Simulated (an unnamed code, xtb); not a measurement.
One start relaxed at several levels (xtb for GFN2-xTB, else the unnamed code in def2-TZVP; correlated levels with the program's default frozen cores; the unnamed code runs unrestricted): SiH2F, start shape: T-shaped, trans H/H.

```xyz
4

Si     0.0233    -0.3249     0.2983
H      0.4848     0.6532     1.3279
H     -0.4382    -1.3031    -0.7314
F     -0.0699     0.9748    -0.8947
```
Charge 0, spin multiplicity 2.

The start has about C2v symmetry, which a relaxation tends to keep; saddle points are then followed down their imaginary modes, and whether a run stops on one can hang on numerical noise. Bonds are judged by distance (1.2 times the sum of covalent radii, 1.32 for bridging hydrogen, 1.5 where pieces are held stiffly; atoms across a flat four-ring of two O, N, S or halogen bridges, and doubly bridged s-block atoms, are not joined).

The multiplicity alone is fixed; the levels may sit in different spatial states.

```tsv
level	first stationary point	lowering from it (kcal/mol)	final structure	point group	F–Si bonds (Å)	Si–H bonds (Å)	lowest mode (cm⁻¹)	rough cost (core-s, shared machine)
GFN2-xTB	minimum	0.0	same bonds, pyramidal, angles summing to 330°	Cs	1.621	1.447	558	-
HF	first-order saddle, 1419i cm⁻¹	18.9	same bonds, pyramidal, angles summing to 328°	Cs	1.580	1.475	768	20
MP2	first-order saddle, 1192i cm⁻¹	15.6	same bonds, pyramidal, angles summing to 328°	Cs	1.607	1.479	724	80
CCSD(T)	first-order saddle, 1120i cm⁻¹	14.5	same bonds, pyramidal, angles summing to 328°	Cs	1.605	1.484	716	1000
```

GFN2-xTB: The run left the plane of its flat start without a push: numerical noise or an electronic solution of lower symmetry broke it.
GFN2-xTB: This xTB method has no spin polarisation; the multiplicity only sets the occupations.
HF: At the end point <S²> = 0.75.
MP2, CCSD(T): At the end point <S²> of the reference = 0.75.
